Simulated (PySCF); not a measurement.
Harmonic spectrum computed at PBE0 in the def2-TZVP basis family (core potentials from Rb on, PySCF, no spin–orbit coupling):

| ω (cm⁻¹) | IR (km/mol) |
| --- | --- |
| 149 | 2.5 |
| 202 | 15.9 |
| 808 | 59.1 |

Task: Which molecule gave it? In each, all ligands are bound to the one heavy central atom.
A. InOI (singlet)
B. YOI (singlet)
C. BOI (singlet)
D. IOI (singlet)
E. POI (singlet)

Result: D. It has Cs symmetry with I–I 2.728 Å, I–O 1.813 Å.

Run times: 5 timed runs behind this (inputs of 3 atoms) needed 25 s to 2.1 min of wall time each (median 43 s), on 2 to 4 threads (processor not recorded).
